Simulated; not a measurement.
Ga(H)(Cl)2(SH2) (Cl2GaH3S), SMILES S.[Cl][GaH][Cl] (of its parts, which are bonded in the computed structure), neutral, multiplicity 1.

The structure is a stationary point at r2SCAN-D4/def2-SVP. The structure was generated by enumeration; whether it is a known compound was not checked.

Two levels are set side by side: PBE/def2-SVPD and CAM-B3LYP/def2-SVPD. Energy differences of separate SCF runs at the same geometry; the states with an electron removed or added have multiplicity 2 and 2. Differences are taken from unrounded values.

| quantity | PBE |
|---|---|
| vertical ionisation energy (eV) | 9.99 |
| vertical singlet–triplet gap (eV) | 5.56 |

Problem. These are the PBE values. What does CAM-B3LYP give? (The exact figures need the calculation; the answer reports its results.)

Solution. 
```
quantity                           CAM-B3LYP  PBE minus CAM-B3LYP
---------------------------------  ---------  -------------------
vertical ionisation energy (eV)        10.83                -0.85
vertical singlet–triplet gap (eV)       6.38                -0.82
```
